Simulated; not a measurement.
Spin states of [Ge(OH)4]+, started from a rough parent molecule geometry. Each multiplicity (2, 4) was relaxed separately from this start (or a copy with other small noise):

```xyz
9

O      0.4619     1.3906    -0.9228
Ge     0.0108    -0.0103    -0.0083
O     -1.1210     0.2586     1.2748
O     -0.7232    -1.1445    -1.0863
O      1.4240    -0.6014     0.7384
H     -0.1405     1.6504    -1.6050
H     -0.7772     0.6952     2.0461
H     -1.3725    -1.6983    -0.6579
H      2.2376    -0.5402     0.2209
```

Charge 1. Energies are electronic, without zero-point terms. Only these multiplicities were tried. The multiplicity alone is fixed; the spatial state is the one that the search reached.

### Question
Which multiplicity is lowest with PBE0/def2-TZVP (unrestricted), and by how much?

### Answer
Doublet < quartet. The doublet lies lowest; the quartet follows 83.3 kcal/mol above it.

```csv
state,ΔE (kcal/mol),<S²>,point group,bonding,Hessian
doublet,0.0,0.76,C2,"same bonds, four-coordinate with largest angles of 128° and 111°",minimum
quartet,83.3,3.77,C1,"same bonds, four-coordinate with largest angles of 166° and 104°",minimum
```

- doublet: distances Ge2–O1 1.708 Å, Ge2–O3 1.708 Å, Ge2–O4 1.813 Å, Ge2–O5 1.813 Å; angles at Ge2 77, 109, 109, 111, 111, 128°.
- quartet: distances Ge2–O1 1.948 Å, Ge2–O3 1.812 Å, Ge2–O4 1.832 Å, Ge2–O5 1.924 Å; angles at Ge2 72, 72, 98, 101, 104, 166°.
